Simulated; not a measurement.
`C=C[SiH2][S][GeH3]` + `N[SiH](Cl)Cl` → `C=C[SiH2]N[SiH](Cl)Cl` + `[SH][GeH3]`  (ligand exchange at the Si–S bond)

Gas-phase electronic energies from the program, PBE0-D4/def2-TZVP geometries. CCSD(T)/CBS is the MP2 limit (def2-TZVPP, def2-QZVPP) plus CCSD(T) − MP2 in def2-TZVPP, frozen cores. Functionals use def2-TZVPP. B3LYP here is the variant with VWN-RPA as its local correlation; programs differ in this. For Ge outer-core shells are correlated without core-valence functions, which leaves a few kJ/mol of doubt a bond. Scalar relativity is left out up to krypton. Each species was taken in one conformer, which may not be the lowest.

`C=C[SiH2][S][GeH3]`:

Cartesian coordinates in Å:
```
C 0.379 -0.958 1.683
C 1.010 -1.210 0.540
Si 0.231 -1.040 -1.140
S -1.655 -0.048 -1.056
Ge -0.943 1.959 -0.397
H -0.657 -0.630 1.697
H 0.864 -1.072 2.648
H 2.048 -1.538 0.584
H -0.045 -2.372 -1.738
H 1.164 -0.302 -2.033
H -1.049 2.081 1.130
H 0.514 2.144 -0.845
H -1.861 2.987 -1.072
```

`N[SiH](Cl)Cl`:

Z-matrix (Å, degrees):
```
Si
Cl 1 2.041
Cl 1 2.056 2 107.0
N 1 1.692 2 107.5 3 124.1
H 1 1.472 2 110.9 3 -115.5
H 4 1.007 1 120.6 2 -43.0
H 4 1.008 1 120.1 2 169.5
```

`C=C[SiH2]N[SiH](Cl)Cl`:

```xyz
14

C     0.182   -2.094    0.188
C     1.247   -1.337    0.432
Si    1.168    0.501    0.664
N    -0.447    1.124    0.462
Si   -1.382    1.356   -0.934
Cl   -3.062    0.176   -0.914
Cl   -0.233    0.858   -2.542
H    -0.816   -1.671    0.111
H     0.256   -3.169    0.049
H     2.222   -1.821    0.493
H     1.569    0.863    2.051
H     2.094    1.167   -0.286
H    -0.929    1.311    1.331
H    -1.871    2.736   -1.105
```

`[SH][GeH3]`:

Z-matrix (Å, degrees):
```
Ge
S 1 2.224
H 1 1.536 2 110.4
H 1 1.533 2 104.8 3 119.2
H 1 1.536 2 110.4 3 -121.7
H 2 1.343 1 94.6 3 60.6
```

Question: Is it downhill or uphill in electronic energy at CCSD(T)/CBS, and by how much? (Estimate.)

Answer: Computed: Uphill: ΔE = +0.10 eV.

Question: What do these levels give: PBE-D4, B3LYP-D4, ωB97X-V, r2SCAN, PBE0, B3LYP, HF/def2-TZVPP, CCSD/def2-TZVPP, CCSD(T)/def2-TZVPP, HF/def2-QZVPP, MP2/def2-QZVPP, CCSD/CBS(def2)? (An estimate is asked.)

Answer: the program gave: PBE-D4 0.16, B3LYP-D4 0.05, ωB97X-V 0.07, r2SCAN 0.13, PBE0 0.16, B3LYP 0.08, HF/def2-TZVPP 0.00, CCSD/def2-TZVPP 0.04, CCSD(T)/def2-TZVPP 0.05, HF/def2-QZVPP -0.01, MP2/def2-QZVPP 0.12, CCSD/CBS(def2) 0.08 eV.

Largest T1 diagnostic among the species: 0.012.

In def2-TZVPP, CCSD(T) changes the Hartree–Fock value by +0.05 eV (the triples alone add +0.02 eV) and MP2 changes it by +0.09 eV.

Wall times of runs on species here (6 to 14 atoms): PBE0-D4/def2-TZVPP single point (4 runs), 1.6 to 5.5 s each on 2 to 3 threads, plus one NVIDIA H100 GPU for 2 of the runs; B3LYP-D4/def2-TZVPP single point (4 runs), 2.2 to 6 s each on 2 to 3 threads, plus one NVIDIA H100 GPU for 2 of the runs; CCSD(T)/def2-TZVPP single point (4 runs), 4.2 to 13 s each on 2 to 3 threads, plus one NVIDIA H100 GPU for 3 of the runs; PBE0-D4/def2-TZVP vibrational analysis (3 runs), 33 to 90 s each on 2 to 3 threads, plus one NVIDIA H100 GPU for one of the runs. The processor was AMD EPYC 7R13 (where recorded). Some hosts and some GPUs were shared, so the times are rough. The program was a development build.
